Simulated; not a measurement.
The numbers below are computed, except where a source is named.
Species: No III. Configuration: [Rn] 5f14. Code: a radial shooting solver on a logarithmic mesh with Libxc functionals. Model: Dirac Kohn-Sham, Slater X-alpha with alpha = 0.636, spin-unpolarised, spherical densities, finite nucleus; Fermi nuclear charge, rms radius 5.9 fm (estimated from 0.836 A^(1/3) + 0.57 fm).

Spin-orbit splittings of the eigenvalues, e(l+1/2) - e(l-1/2), with zeta = 2 splitting/(2l+1) and mean radii in bohr:

shell	occ.	splitting (eV)	zeta (eV)	<r> j=l-1/2	<r> j=l+1/2
2p	6	6473	4315	0.03807	0.04976
3p	6	1531	1020	0.1169	0.1378
3d	10	289.5	115.8	0.1181	0.1240
4p	6	419.2	279.5	0.2668	0.3065
4d	10	73.50	29.40	0.2995	0.3107
4f	14	20.64	5.898	0.2925	0.2978
5p	6	111.1	74.06	0.5611	0.6444
5d	10	16.27	6.507	0.7015	0.7299
5f	14	2.320	0.6628	1.040	1.084
6p	6	16.51	11.01	1.349	1.646

The run behind this took 0.21 s of wall time on one thread (processor not recorded).
